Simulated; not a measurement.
Species: Pb0.25+. Configuration: [Hg] 6p(up 1.75, down 0) (fractional occupations, a model configuration). All-electron calculation, scalar-relativistic Kohn-Sham, LDA (Slater exchange, Perdew-Wang correlation), spin-polarised, spherical densities, finite nucleus; Fermi nuclear charge, rms radius 5.5012 fm. Program: a radial shooting solver on a logarithmic mesh with Libxc functionals.

Radial electron density D(r) = 4 pi r^2 rho(r):

r (bohr),D(r) (e/bohr),spin D(r)
0.001333,18.55,-0.0000523
0.001565,23.08,-0.0000634
0.001822,28.22,-0.0000749
0.002138,34.61,-0.0000873
0.002489,41.66,-0.0000980
0.002897,49.67,-0.000105
0.0034,59.05,-0.000106
0.003958,68.68,-0.0000919
0.004645,79.22,-0.0000527
0.005407,89.14,0.0000230
0.006345,98.78,0.000166
0.007387,106.4,0.000393
0.008669,112.1,0.000772
0.01009,114.5,0.00132
0.01175,114.0,0.00210
0.01379,110.7,0.00324
0.01605,106.2,0.00465
0.01883,102.3,0.00648
0.02193,101.9,0.00839
0.02573,107.3,0.0103
0.02996,118.3,0.0115
0.03515,133.8,0.0115
0.04092,147.7,0.00967
0.04764,155.2,0.00596
0.05591,152.3,0.000858
0.06509,140.8,-0.00315
0.07638,127.0,-0.00361
0.08892,121.6,0.00129
0.1043,128.5,0.0106
0.1215,140.8,0.0179
0.1426,145.3,0.0174
0.166,132.3,0.00836
0.1932,107.4,-0.000578
0.2267,86.14,0.00301
0.2639,83.06,0.0200
0.3097,92.74,0.0345
0.3606,97.41,0.0269
0.4231,86.03,0.00389
0.4926,64.32,0.0000704
0.5781,43.07,0.0368
0.673,31.54,0.0854
0.7834,26.84,0.0957
0.9194,23.73,0.0422
1.07,19.58,-0.0250
1.256,14.28,-0.0264
1.462,9.764,0.0863
1.716,6.309,0.300
1.998,4.170,0.514
2.344,2.714,0.663
2.729,1.782,0.686
3.177,1.126,0.599
3.728,0.6480,0.438
4.34,0.3494,0.275
5.093,0.1603,0.140
5.93,0.06545,0.0610
6.958,0.02085,0.0202
8.101,0.005603,0.00553
9.506,0.001064,0.00106
11.07,0.0001619,0.000162

D(r) has 4 maxima, at r = 0.0106, 0.0496, 0.138, 0.352 bohr, and minima at 0.0206, 0.0882, 0.252 bohr, inside which lie 1.87, 10.96, 30.13 electrons.

Time and hardware: the calculation behind this took 0.31 s of wall time on one thread (processor not recorded).
